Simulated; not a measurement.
Reactions of `C[O][Al]([F])[F]`.

Gas-phase electronic energies from the program, PBE0-D4/def2-TZVP geometries. CCSD(T)/CBS is the MP2 limit (def2-TZVPP, def2-QZVPP) plus CCSD(T) − MP2 in def2-TZVPP, frozen cores. This one scheme is used for every species, atoms too. DFT in def2-TZVPP. No spin–orbit coupling; open shells (•) take unrestricted orbitals. Spin–orbit coupling would lower the free atoms: a little for Al, C, F, O. def2 core potentials past Kr. For Ge, Te outer-core shells are correlated without core-valence functions, so the limit isn't a true one: a few kJ/mol of doubt a bond, and 10 to 20 or more in all where bonds break to atoms. Scalar relativity is left out up to krypton. Each species was taken in one conformer, which may not be the lowest. Close contacts that the SMILES don't draw, and that count in the energies: F···Al 2.03 Å in `[F][Al]([F])[O]CC(F)(F)F`.

```tsv
reaction	CCSD(T)/CBS(def2) (kJ/mol)
`C[O][Al]([F])[F]` + `N#CO` → `COC#N` + `[OH][Al]([F])[F]`	?
`C[O][Al]([F])[F]` + H₂S → `C[O][Al]([F])[SH]` + H–F	64
`C[O][Al]([F])[F]` + `FC(F)(F)COBCl` → `[F][Al]([F])[O]CC(F)(F)F` + `COBCl`	-28
`C[O][Al]([F])[F]` + `[NH2][Zn][O][SiH3]` → `[F][Al]([F])[Zn][O][SiH3]` + `CON`	303
`C[O][Al]([F])[F]` + `C[NH][GeH]([OH])[Cl]` → `C[NH][Al]([F])[F]` + `C[O][GeH]([OH])[Cl]`	?
`C[O][Al]([F])[F]` → `[F][AlH][F]` + `C=O`	230
`C[O][Al]([F])[F]` → Al• + C• + 2 F• + 3 H• + O•	3307
`C[O][Al]([F])[F]` + `CC(C)NB(F)Cl` → `CC(C)[NH][Al]([F])[F]` + `COB(F)Cl`	29
`C[O][Al]([F])[F]` + `C[Te][SiH2]O` → `C[O][AlH][F]` + `C[Te][SiH](O)F`	?
`C[O][Al]([F])[F]` + `CB(N)O` → `CNB(C)O` + `[OH][Al]([F])[F]`	-22
```

Fill in the missing values. (Best estimate.)

Computed: `C[O][Al]([F])[F]` + `N#CO` → `COC#N` + `[OH][Al]([F])[F]`: -23.3 kJ/mol; `C[O][Al]([F])[F]` + `C[NH][GeH]([OH])[Cl]` → `C[NH][Al]([F])[F]` + `C[O][GeH]([OH])[Cl]`: +14.7 kJ/mol; `C[O][Al]([F])[F]` + `C[Te][SiH2]O` → `C[O][AlH][F]` + `C[Te][SiH](O)F`: +22.4 kJ/mol.

Largest T1 diagnostic: 0.018, for Al•.

Wall-clock times of runs on species here (2 to 15 atoms): PBE0-D4/def2-TZVPP single point (26 runs), 0.15 to 13 s each on 2 to 4 threads, plus one NVIDIA H100 GPU for 5 of the runs; PBE0-D4/def2-TZVP vibrational analysis (17 runs), 1.2 s to 3.8 min each on 2 to 4 threads, plus one NVIDIA H100 GPU for one of the runs. They ran on various AMD EPYC, Arm Neoverse and Intel Xeon processors (where recorded). Some hosts and some GPUs were shared, and the program was a development build.
